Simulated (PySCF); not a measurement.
C3H7O2, SMILES C(OC)C[O], doublet (CAM-B3LYP/def2-SVP optimised geometry):

```
12

C     -0.325     1.351    -2.899
O      0.280     0.181    -2.431
C     -0.276    -0.347    -1.261
C      0.269     0.328     0.000
O     -0.239    -0.152     1.157
H     -1.399     1.197    -3.120
H     -0.244     2.194    -2.186
H      0.184     1.643    -3.828
H     -0.012    -1.415    -1.226
H     -1.381    -0.278    -1.261
H      1.381     0.328     0.000
H      0.007     1.415     0.000
```

Computed with unrestricted CAM-B3LYP/def2-TZVP (PySCF 2.14.0).

Problem. What are the frontier orbital energies (α orbitals alone; a β orbital can be the lowest empty one) and the dipole moment?

Solution. HOMO-2 -10.50 eV, HOMO-1 -10.22 eV, HOMO -8.96 eV, LUMO 1.94 eV, LUMO+1 2.64 eV; dipole moment 1.97 D.

On the same geometry unrestricted PBE/def2-TZVP run with PySCF gives HOMO-2 -7.41 eV, HOMO-1 -6.61 eV, HOMO -5.94 eV, LUMO 0.27 eV, LUMO+1 0.78 eV; dipole moment 2.56 D.

Meta-Löwdin charges at CAM-B3LYP/def2-TZVP: C1 -0.11, O2 -0.39, C3 0.00, C4 0.01, O5 -0.28, H6 0.09, H7 0.09, H8 0.13, H9 0.12, H10 0.09, H11 0.11, H12 0.14.
